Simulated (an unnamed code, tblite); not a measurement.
Cost and result up the ladder for WSMe4 (C4H12SW) (18 atoms). Charge 0, multiplicity 1. Geometry: PBE0-D4/def2-SVP.

Cartesian coordinates in Å:
```
W -0.480 0.105 0.458
S -2.003 0.439 1.912
C 1.060 1.586 0.571
H 0.624 2.587 0.420
H 1.841 1.417 -0.188
H 1.522 1.571 1.571
C -0.906 1.112 -1.381
H -0.122 0.930 -2.134
H -0.990 2.196 -1.205
H -1.872 0.763 -1.780
C -0.888 -1.624 -0.734
H -1.850 -1.500 -1.256
H -0.972 -2.511 -0.086
H -0.095 -1.799 -1.480
C 1.078 -1.149 1.217
H 0.661 -2.123 1.519
H 1.526 -0.686 2.111
H 1.867 -1.314 0.466
```

The unnamed code on 4 threads of INTEL XEON PLATINUM 8581C on a shared host; xTB runs through tblite. Times are rough, summed over both states, and most runs start from the orbitals of an earlier one. PBE0-D4/def2-TZVP serves as the yardstick here, not as an exact answer. The other state is a doublet.

In the def2 sets W takes a core potential; there is no spin–orbit coupling. The xTB rows come from tblite. B3LYP takes the VWN-RPA correlation. HOMO above LUMO, or a gap near zero within one spin, warns that the state may not be the lowest or that an electron is smeared out.

Raw xTB energies of ions are shifted by several eV.

| level | functions | wall time | vertical IE (eV) | difference from PBE0-D4/def2-TZVP (eV) | remarks |
| --- | --- | --- | --- | --- | --- |
| GFN2-xTB | 46 | – | 12.48 | 3.57 | – |
| GFN1-xTB | 58 | – | 13.48 | 4.57 | – |
| PBE-D4/def2-TZVP | 273 | 8.3 s | 8.60 | -0.31 | gap within one spin near zero (+1 doublet) |
| B3LYP-D4/def2-TZVP | 273 | 22 s | 8.92 | 0.00 | – |
| PBE0-D4/def2-TZVP (with forces) | 273 | 30 s | 8.91 | 0.00 | – |

Hardware used for the timed run behind this: 4 threads of Intel Xeon Platinum 8581C. The machine was shared with other jobs. The unnamed code was a development build.
